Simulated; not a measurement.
**Ligand exchange: KH + C5H11N → KNH2 + C5H10**

Species: KH, singlet; C5H11N (cyclopentylamine) `NC1CCCC1`, singlet; KNH2 `[NH2][K]`, singlet; C5H10 (cyclopentane) `C1CCCC1`, singlet. The partners trade H for NH2: K–H and C–NH2 bonds give way to K–NH2 and C–H.

Shapes, held fixed at every level: PBE0-D4/def2-TZVP. Flexible molecules stand in one conformer, not always the lowest. Programs: an electronic-structure code. Electronic energies: no zero-point or thermal term.

Question: Estimate ΔE of this reaction.

Answer: The highest level, CCSD(T)/def2-TZVPP, gives ΔE = -93.2 kJ/mol; the levels span -101.3 to -64.7. The column of differences is taken from that level and isn't an error. No measured value is set beside it here. Correlated rows may include outer-core shells of K, which these sets cover unevenly.

```json
{"level": "HF/def2-TZVPP", "kind": "Hartree–Fock", "ΔE (kJ/mol)": "-81.2", "less CCSD(T)/def2-TZVPP": "+12.0"}
{"level": "PBE-D4/def2-TZVPP", "kind": "GGA", "ΔE (kJ/mol)": "-85.8", "less CCSD(T)/def2-TZVPP": "+7.4"}
{"level": "B3LYP-D4/def2-TZVPP", "kind": "global hybrid", "ΔE (kJ/mol)": "-89.3", "less CCSD(T)/def2-TZVPP": "+3.9"}
{"level": "PBE0-D4/def2-TZVPP", "kind": "global hybrid", "ΔE (kJ/mol)": "-84.6", "less CCSD(T)/def2-TZVPP": "+8.6"}
{"level": "wB97X-V/def2-TZVPP", "kind": "range-separated hybrid", "ΔE (kJ/mol)": "-88.4", "less CCSD(T)/def2-TZVPP": "+4.8"}
{"level": "B2PLYP/def2-TZVPP", "kind": "double hybrid", "ΔE (kJ/mol)": "-101.3", "less CCSD(T)/def2-TZVPP": "-8.1"}
{"level": "CCSD(T)/def2-SVP", "kind": "coupled cluster or CI", "ΔE (kJ/mol)": "-64.7", "less CCSD(T)/def2-TZVPP": "+28.5"}
{"level": "CCSD(T)/def2-TZVPP", "kind": "coupled cluster or CI", "ΔE (kJ/mol)": "-93.2", "less CCSD(T)/def2-TZVPP": "0.0"}
```

Run times: 30 timed runs behind this (inputs of 2 to 17 atoms) needed 0.56 s to 12 min of wall time each (median 3.7 s), on 2 to 4 threads of AMD EPYC 7R13 or Arm Neoverse V1 (where recorded), plus one NVIDIA H100 GPU for 7 of the runs. Some hosts and some GPUs were shared with other jobs. The program was a development build.
